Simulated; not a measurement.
Program: an electronic-structure code. Geometries: PBE0-D4/def2-TZVP. ΔE: electronic, gas phase. CCSD(T)/CBS adds triple-zeta CCSD(T) − MP2 to the extrapolated MP2 energy (def2 sets, frozen cores). Functionals use def2-TZVPP. B3LYP here is the variant with VWN-RPA as its local correlation; programs differ in this. def2 core potentials past Kr. For Sb outer-core shells are correlated without core-valence functions, which leaves a few kJ/mol of doubt a bond. One conformer a species, not always the lowest.

`C=N[SiH2][SbH2]` + CH₃NH₂ → `C=N[SiH2]NC` + `[SbH3]`  (cleavage of the Si–Sb bond)

`C=N[SiH2][SbH2]`:

Cartesian coordinates in Å:
```
C -1.179 1.111 -0.629
N -0.350 0.465 -1.316
Si 0.844 -0.660 -0.725
Sb 0.954 -1.060 1.828
H -1.884 1.793 -1.119
H -1.258 1.047 0.467
H 2.170 -0.160 -1.172
H 0.577 -1.963 -1.387
H -0.749 -1.195 1.920
H 0.875 0.621 2.133
```

CH₃NH₂:

Z-matrix (Å, degrees):
```
C
N 1 1.453
H 1 1.092 2 109.4
H 1 1.100 2 115.4 3 -121.6
H 1 1.092 2 109.4 3 116.8
H 2 1.012 1 110.6 3 62.6
H 2 1.012 1 110.6 3 -179.3
```

`C=N[SiH2]NC`:

Cartesian coordinates in Å:
```
C 0.687 -0.713 -2.265
N 0.130 -1.190 -1.244
Si 0.654 -0.802 0.383
N -0.548 -0.047 1.326
C -1.017 1.302 1.091
H 0.328 -0.969 -3.270
H 1.549 -0.025 -2.234
H 1.820 0.130 0.294
H 1.003 -2.087 1.033
H -1.222 -0.635 1.792
H -0.198 1.908 0.696
H -1.845 1.358 0.374
H -1.342 1.772 2.024
```

`[SbH3]`:

Cartesian coordinates in Å:
```
Sb 0.156 -0.186 -0.679
H -1.427 -0.102 -0.045
H 0.563 1.316 0.023
H 0.708 -1.028 0.700
```

Problem. Is it downhill or uphill in electronic energy at CCSD(T)/CBS, and by how much? (An estimate is asked.)

Solution. Computed: Downhill: ΔE = -0.21 eV.

Problem. What do these levels give: r2SCAN-D4, B3LYP-D4, B2PLYP, B3LYP, CCSD/def2-TZVPP, SCS-MP2/def2-QZVPP? (An estimate is asked.)

Solution. The calculation gave: r2SCAN-D4 -0.21, B3LYP-D4 -0.24, B2PLYP -0.27, B3LYP -0.26, CCSD/def2-TZVPP -0.31, SCS-MP2/def2-QZVPP -0.27 eV.

Largest T1 diagnostic among the species: 0.014.

From PBE to PBE0 (25 % exact exchange), in def2-TZVPP and without D4, ΔE moves by −0.05 eV. In def2-TZVPP, CCSD(T) changes the Hartree–Fock value by +0.14 eV (the triples alone add +0.03 eV) and MP2 changes it by +0.17 eV.

Wall times of runs on species here (4 to 13 atoms): PBE0-D4/def2-TZVPP single point (4 runs), 0.35 to 2.6 s each on 2 to 4 threads; B3LYP-D4/def2-TZVPP single point (4 runs), 0.5 to 4.4 s each on 2 to 4 threads; CCSD(T)/def2-QZVPP single point, 8.5 s on 2 threads; PBE0-D4/def2-TZVP relaxation (4 runs), 1.9 to 37 s each on 2 to 4 threads; MP2/def2-QZVPP single point (3 runs), 4.9 to 23 s each on 2 to 4 threads; CCSD(T)/def2-TZVPP single point (4 runs), 5.5 s to 3.1 min each on 2 to 4 threads. The processor was Arm Neoverse V2 (where recorded). Some hosts were shared with other jobs. The program was a development build.
